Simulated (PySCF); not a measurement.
An unknown is described by computed data only.

Formula: C6H11N.

- Dipole: 0.84 D [wB97X-D/def2-SVPD]
- UV, strongest line: among the 8 lowest singlet transitions: S2 at 5.92 eV (209 nm, f = 0.561) [TDDFT wB97X-D/def2-SVPD]
- UV, first state: lowest singlet excitation: 5.14 eV (241 nm, f = 0.016) [TDDFT wB97X-D/def2-SVPD]
- 13C NMR: chemical shifts (computed TMS as zero) by class: 153.0 (1 C), 146.8 (1 C), 129.2 (1 C), 118.2 (1 C), 58.0 (1 C), 40.0 (1 C) ppm [GIAO PBE0/pcSseg-1]
- NMR, other nuclei: isotropic shieldings of nuclei other than C and H, by class: 221 (1 N) ppm [GIAO PBE0/pcSseg-1]
- 1H NMR: chemical shifts (computed TMS as zero) by class: 6.63 (1 H), 5.69 (1 H), 5.47 (1 H), 5.35 (1 H), 5.35 (1 H), 3.34 (2 H), 2.62 (3 H), 0.29 (1 H) ppm [GIAO PBE0/pcSseg-1]
- Rotational structure: rotational constants A, B, C: 3.767, 1.848, 1.336 GHz [GFN2-xTB]
- Triplet: lowest triplet excitation (Tamm–Dancoff): 3.34 eV [TDA wB97X-D/def2-SVPD]
- Polarisability: 85.3 au [wB97X-D/def2-SVPD]

The electronic properties come from PySCF, for the isolated species, density fitting. Levels stand in brackets. NMR shifts are as computed; neighbouring signals can stand in another order in a measured spectrum. The structure is a single GFN2-xTB conformer in the gas phase; no vibrational or solvent corrections. Each NMR value is the plain mean over a class of atoms that symmetry, rotation or inversion makes alike.

Task: What is the compound? Reason from the data.

Result: Numbering: `[CH2:1]=[CH:2][C:3](=[CH2:4])[CH2:5][NH:6][CH3:7]`. Its formula, C6H11N, gives 2 degrees of unsaturation: 0 rings and 2 π bonds in the structure found. 6 carbons fall into 6 classes; from least to most shielded: fully substituted alkene carbon [C3] (153.0 ppm), alkene CH carbon [C2] (146.8 ppm), terminal =CH2 carbon [C4] (129.2 ppm), terminal =CH2 carbon [C1] (118.2 ppm), sp3 carbon bound to nitrogen [C5] (58.0 ppm), N-methyl carbon [C7] (40.0 ppm). Hydrogen classes from least to most shielded: 1 H on an alkene CH carbon, C2 (6.63 ppm), 1 H on a terminal =CH2 carbon, C4 (5.69 ppm), 1 H on a terminal =CH2 carbon, C4 (5.47 ppm), 1 H on a terminal =CH2 carbon, C1 (5.35 ppm), 1 H on a terminal =CH2 carbon, C1 (5.35 ppm), 2 H on an sp3 carbon bound to nitrogen, C5 (3.34 ppm), 3 H on an N-methyl carbon, C7 (2.62 ppm), 1 H on a secondary amine nitrogen, N6 (0.29 ppm). The other shieldings belong to: 221 ppm, secondary amine nitrogen [N6]. The optimised geometry has point group C1 and is an asymmetric top. Structure: `C=CC(=C)CNC`. Computed isomers that give other values at the same levels: `CC(C)[C@@H](C)C#N` (rotational constant A: 3.036 GHz; this holds for the one conformer computed); `CCN[C@]12C[C@H]1C2` (rotational constant A: 7.155 GHz; this holds for the one conformer computed); `CC#CCCNC` (13C chemical shifts (computed TMS as zero) by class: 83.4 (1 C), 83.0 (1 C), 56.5 (1 C), 37.3 (1 C), 20.6 (1 C), 4.8 (1 C) ppm). The assignments are read from this structure; whether some other isomer fits the data as well wasn't checked.

Shape of the structure used: `[CH2:1]=[CH:2][C:3](=[CH2:4])[CH2:5][NH:6][CH3:7]`: C1–C2–C3–C4 178°, C2–C3–C5–N6 -77°, C3–C5–N6–C7 174°.

Timing: 5 timed runs behind this (inputs of 18 atoms) took 25 to 98 s of wall time each (median 50 s), on one thread of various Arm Neoverse and Intel Xeon processors (where recorded). Among them: PBE0/pcSseg-1 NMR shielding (2 runs), 25 to 74 s each; TDDFT wB97X-D/def2-SVPD, 50 s; TDDFT PBE0/def2-SVPD, 98 s. The times give a sense of scale, and aren't a controlled comparison. Some hosts were shared with other jobs.
